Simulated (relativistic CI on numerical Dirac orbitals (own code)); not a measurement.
## Hyperfine structure of Pa80+, mass number 231

Computed by Dirac-Coulomb-Breit CI, KLI orbitals optimised for each configuration, a model potential for QED, unscaled Slater integrals (own radial code, finite nucleus).

Configurations in the expansion (outside the closed core [Ne]): 3s, 3p, 3d, 4s, 4p, 4d, 4f, 5s, 5p, 5d, 5f, 5g, 6s, 6p, 6d. Levels of other configurations are missing.

Nuclear spin I = 3/2, μ = 1.99 μN, Q = -1.72 b (tables of Stone and Pyykkö). The electronic factors are computed for point nuclear moments, without core polarisation or the Bohr-Weisskopf and QED corrections.

```tsv
Level	E (Ry)	A (GHz)	B (GHz)
3s ²S1/2	0.000	24320	
3p ²P°1/2	16.527	8445	
3p ²P°3/2	91.524	618.6	-1720
3d ²D3/2	109.243	338.2	-318
3d ²D5/2	125.328	128.7	-354
4s ²S1/2	399.746	9932	
4p ²P°1/2	406.509	3515	
4p ²P°3/2	437.220	263.2	-739
```

Levels with J = 0, under 50 % of one LS term, or S terms without an open s electron are left out. Small factors come from cancelling terms and can be off by tens of per cent or more.

At this charge energies of transitions that change n are usually good to better than 1 %, and those within a shell (Δn = 0) to a few per cent.

**Question.** Give the hyperfine levels of 3s ²S1/2 relative to its centre of gravity.

**Answer.** With K = F(F + 1) − I(I + 1) − J(J + 1), E = AK/2: F = 1: -30410, F = 2: 18240 GHz.

Timing: the calculation behind this needed 0.82 s (wall time) on one thread (processor not recorded).
